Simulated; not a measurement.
Results of a calculation; reference values are marked as such.
Species: the astatine ion At3+. Configuration: [Hg] 6p2.

Code: a radial shooting solver on a logarithmic mesh with Libxc functionals. Model: Dirac Kohn-Sham, PBE, spin-unpolarised, spherical densities, finite nucleus; open shells fill j = l - 1/2 first; Fermi nuclear charge, rms radius 5.5391 fm.

Energy parts (eV):
part                       energy
total                  -623620.26
kinetic                 735229.86
electron-nucleus      -1583466.10
Hartree                 235900.42
exchange-correlation    -11284.44

Orbitals (lengths in bohr, moments of r in powers of bohr; <r^-3> diverges for s and p1/2):
| orbital | occ. | eigenvalue (eV) | <r> | <r^2> | <r^-3> |
|---|---|---|---|---|---|
| 1s1/2 | 2 | -95700.69 | 0.01529 | 0.0003254 | - |
| 2s1/2 | 2 | -17358.50 | 0.06359 | 0.004856 | - |
| 2p1/2 | 2 | -16703.20 | 0.05196 | 0.003395 | - |
| 2p3/2 | 4 | -14103.49 | 0.06126 | 0.004571 | 26570 |
| 3s1/2 | 2 | -4256.779 | 0.1653 | 0.03142 | - |
| 3p1/2 | 2 | -3957.875 | 0.1559 | 0.02844 | - |
| 3p3/2 | 4 | -3371.836 | 0.1728 | 0.03470 | 6370 |
| 3d3/2 | 4 | -2881.944 | 0.1498 | 0.02633 | 1123 |
| 3d5/2 | 6 | -2758.692 | 0.1548 | 0.02801 | 901.5 |
| 4s1/2 | 2 | -1024.744 | 0.3632 | 0.1490 | - |
| 4p1/2 | 2 | -893.1897 | 0.3632 | 0.1503 | - |
| 4p3/2 | 4 | -746.8390 | 0.3983 | 0.1802 | 1601 |
| 4d3/2 | 4 | -532.8062 | 0.4000 | 0.1847 | 259.0 |
| 4d5/2 | 6 | -505.5091 | 0.4110 | 0.1947 | 202.8 |
| 4f5/2 | 6 | -226.6298 | 0.4149 | 0.2044 | 46.54 |
| 4f7/2 | 8 | -220.1342 | 0.4207 | 0.2101 | 43.94 |
| 5s1/2 | 2 | -214.7642 | 0.7895 | 0.6977 | - |
| 5p1/2 | 2 | -167.7079 | 0.8346 | 0.7837 | - |
| 5p3/2 | 4 | -137.8810 | 0.9199 | 0.9521 | 322.8 |
| 5d3/2 | 4 | -70.7487 | 1.096 | 1.375 | 38.31 |
| 5d5/2 | 6 | -66.7983 | 1.131 | 1.466 | 29.42 |
| 6s1/2 | 2 | -46.4128 | 1.857 | 3.849 | - |
| 6p1/2 | 2 | -34.7405 | 2.116 | 5.015 | - |
| 6p3/2 | 0 | -30.5968 | 2.334 | 6.095 | 44.68 |

The highest occupied level is 6p1/2 at -34.741 eV. The density falls to 0.001 e/bohr^3 at r = 3.66 bohr. Summed over all electrons, <r^2> = 45.49 bohr^2, which gives a Langevin (diamagnetic) susceptibility term of -36 x 10^-6 cm^3/mol. The electron density at the nucleus is 3.504e+06 e/bohr^3.

The calculation behind this took 0.18 s of wall time on one thread of Arm Neoverse V1. The host was shared, so the time is rough.
